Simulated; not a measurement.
Reactions of `C[SiH2]BS`.

Calculated with an electronic-structure code (gas phase, PBE0-D4/def2-TZVP geometries, no zero-point term in ΔE). CCSD(T)/CBS is the MP2 limit (def2-TZVPP, def2-QZVPP) plus CCSD(T) − MP2 in def2-TZVPP, frozen cores. This one scheme is used for every species. DFT in def2-TZVPP. Scalar relativity is left out up to krypton. One conformer a species, not always the lowest.

```
                                                         reaction  CCSD/CBS(def2) (eV)  PBE-D4 (eV)  HF/CBS(def2) (eV)  CCSD(T)/CBS(def2) (eV)
           `C[SiH2]BS` + `[NH2][ZnH]` → `C[SiH2][NH][ZnH]` + `BS`                -0.85        -0.64              -1.02                   -0.83
                              `C[SiH2]BS` + H₂ → `B[SiH2]C` + H₂S                 0.88         1.12               0.58                    0.98
                            `C[SiH2]BS` + CH₄ → `CB[SiH2]C` + H₂S                 1.10         1.21               1.02                    1.15
                              `C[SiH2]BS` + H₂ → `C[SiH3]` + `BS`                -0.38        -0.21              -0.69                   -0.32
                            `C[SiH2]BS` + NH₃ → `NBS` + `C[SiH3]`                -1.29        -1.20              -1.48                   -1.25
                            `C[SiH2]BS` + H₂O → `OBS` + `C[SiH3]`                -1.34        -1.26              -1.61                   -1.31
       `C[SiH2]BS` + `C[NH][AlH2]` → `C[SiH2][N](C)[AlH2]` + `BS`                -0.69        -0.51              -0.77                   -0.69
`C[SiH2]BS` + `[SiH3]BOC[SiH3]` → `C[SiH2]OB[SiH3]` + `[SiH3]CBS`                -2.41        -2.10              -2.58                   -2.37
                        `C[SiH2]BS` + `CCS` → `CCS[SiH2]C` + `BS`                -0.74        -0.66              -0.78                   -0.75
      `C[SiH2]BS` + `NC[NH][AlH2]` → `C[SiH2]B[NH][AlH2]` + `NCS`                -0.18        -0.10              -0.20                   -0.17
```

Largest T1 diagnostic: 0.016, for `[NH2][ZnH]`.

Wall times of runs on species here (2 to 15 atoms): PBE-D4/def2-TZVPP single point (24 runs), 0.1 to 4.2 s each on 2 to 4 threads, plus one NVIDIA H100 GPU for one of the runs; CCSD(T)/def2-QZVPP single point (6 runs), 0.15 to 12 s each on 2 threads; MP2/def2-QZVPP single point (15 runs), 4.2 to 46 s each on 2 to 4 threads, plus one NVIDIA H100 GPU for one of the runs; PBE0-D4/def2-TZVP vibrational analysis (19 runs), 0.15 s to 3.5 min each on 2 to 4 threads. They ran on various AMD EPYC, Arm Neoverse and Intel Xeon processors (where recorded). Some hosts and some GPUs were shared, so the times are rough. The program was a development build.
